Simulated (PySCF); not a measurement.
Precursor series Zr CH3-H. Gas-phase values, no solvent. One relaxed conformer stands for each flexible species; it need not be the lowest.

Method: PBE-D3(BJ)/def2-TZVP // PBE-D3(BJ)/def2-SVP (PySCF). 

```tsv
species	mean distance from the central atom to its bonded neighbours (Å)	HOMO (eV)
0 of 4 CH3 replaced by H	…	-6.10
1 of 4 CH3 replaced by H ([Zr(CH3)3(H)])	2.123	-6.30
2 of 4 CH3 replaced by H	2.031	-6.56
4 of 4 CH3 replaced by H ([Zr(H)4])	…	-7.20
```

What belongs in the gaps?


- 0 of 4 CH3 replaced by H, mean distance from the central atom to its bonded neighbours (Å): 2.221
- 4 of 4 CH3 replaced by H ([Zr(H)4]), mean distance from the central atom to its bonded neighbours (Å): 1.854
